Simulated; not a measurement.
Species: O2+. Configuration: [He] 2s1 2p3 (not the ground configuration). All-electron calculation, non-relativistic Kohn-Sham, exchange-only LDA, spin-polarised, spherical densities, point nucleus; open shells are filled with parallel spins first. Program: a radial shooting solver on a logarithmic mesh with Libxc functionals.

Normalised radial functions P(r) = r R(r), r in bohr:

```
   r/bohr * 1s up (the largest magnitude, 2.01, reaches the edge; | marks zero)
 0.006963 |       *
 0.008573 |        *
  0.01056 |          *
    0.013 |             *
    0.016 |                *
  0.01954 |                   *
  0.02406 |                      *
  0.02963 |                          *
  0.03648 |                               *
  0.04491 |                                    *
  0.05529 |                                         *
  0.06808 |                                              *
  0.08382 |                                                  *
   0.1032 |                                                     *
   0.1271 |                                                      *
   0.1564 |                                                     *
   0.1911 |                                                  *
   0.2352 |                                            *
   0.2896 |                                    *
   0.3566 |                           *
   0.4391 |                  *
   0.5406 |          *
   0.6656 |     *
   0.8195 | *
    1.009 |*
    1.242 *
    1.517 *
    1.868 *
      2.3 *
    2.832 *
    3.486 *
    4.293 *
```

1s up: eigenvalue -550.30 eV, 0 radial nodes, <r> = 0.201 bohr, 90 % of the charge inside 0.361 bohr.

Run time: the run behind this took 0.06 s on one thread (processor not recorded).
